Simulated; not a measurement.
Molecule: hydroxy(trimethoxy)silane, C₃H₁₀O₄Si, net charge 0, singlet state. 
Geometry from a B3LYP-D3(BJ)/def2-TZVP optimisation:
SMILES: CO[Si](O)(OC)OC
```xyz
18

C      0.6237     2.1234     1.4500
O     -0.3047     1.4258     0.6319
Si     0.0508     0.1283    -0.2827
O      1.0024     0.4475    -1.5758
O     -1.3558    -0.4583    -0.8586
C     -2.5043    -0.7094    -0.0593
O      0.8735    -0.9057     0.6699
C      1.5134    -2.0897     0.2152
H      0.0768     2.8870     2.0027
H      1.3917     2.6096     0.8423
H      1.1071     1.4461     2.1574
H      0.5728     0.7890    -2.3636
H     -3.2974    -1.0681    -0.7147
H     -2.8374     0.2019     0.4422
H     -2.2975    -1.4730     0.6956
H      2.2211    -1.8692    -0.5869
H      0.7810    -2.8154    -0.1491
H      2.0513    -2.5254     1.0568
```
Charge 0, spin multiplicity 1.

Quantity: vertical triplet-singlet gap (E(triplet) - E(singlet); each state is the SCF solution reached for its spin), in eV. Valence correlation only, unless marked. Open shells are spin-unrestricted. Spin-orbit coupling is left out. Non-relativistic. 

```csv
level,program,vertical triplet-singlet gap (eV)
PBE/def2-TZVPD,unnamed code,6.18
r2SCAN/def2-TZVPD,unnamed code,6.68
B3LYP/def2-TZVPD,unnamed code,6.97
BHLYP/def2-TZVPD,unnamed code,7.66
CAM-B3LYP/def2-TZVPD,unnamed code,7.58
wB97M-V/def2-TZVPD,unnamed code,7.78
MP2/aug-cc-pV(D+d)Z,unnamed code,8.22
RI-MP2/aug-cc-pV(T+d)Z,unnamed code,8.43
CCSD(T)/aug-cc-pV(D+d)Z,unnamed code,7.61
```
